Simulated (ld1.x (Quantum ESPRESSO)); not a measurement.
**PBE TM dataset for plutonium (Pu), scalar-relativistic all-electron reference.**

Pu, norm-conserving Troullier–Martins (Kleinman–Bylander form), made with ld1.x (Quantum ESPRESSO) 7.5 (PBE, scalar-relativistic). Core [Xe] 4f14 5d10, reference 5f5.5 6s2 6p6 6d0.5 7s2 7p0. Waves: 6s (bound): rc 1.50 bohr; 6p (bound): rc 2.40 bohr; 5f (bound): rc 1.40 bohr; 6d (bound): rc 3.55 bohr. Local part: the d channel. Core correction: none.

Occupied shells without a wave of their own: 7s. They enter only through the test configuration that unscreens the potential.

Does the generator finish with these settings?

No. ld1.x (Quantum ESPRESSO) 7.5 stopped with "run_pseudo: Errors in PS-KS equation": the pseudo-atom solver did not find the valence states with the expected number of nodes, which is the usual sign of a ghost state. Before that it printed "Warning: n=4, l=3 expected 0 nodes, found 1".

Cost: the run behind this lasted 2 s of wall time on one thread (processor not recorded).
